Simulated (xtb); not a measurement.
xtb input:

```bash
xtb mol.xyz --gfn 2 --ohess tight --chrg -1 --uhf 0
```
mol.xyz:
```
9

C      1.28348397     0.19261082     0.07541950
C     -0.18646424     0.30675425     0.20734120
C     -1.31144691     0.88575323     0.54180038
C     -1.34955384    -0.39372577    -0.17139377
H      1.63687310    -0.66897736     0.56903022
H      1.52940381     0.16027089    -1.00940565
H      1.74981266     1.09133932     0.54288114
H     -1.65730094    -1.24723267     0.39148401
H     -1.72290347    -0.32083667    -1.22996560
```

Task: Which total energy does the run end on?

Result: -11.12425 Eh (GFN2-xTB).
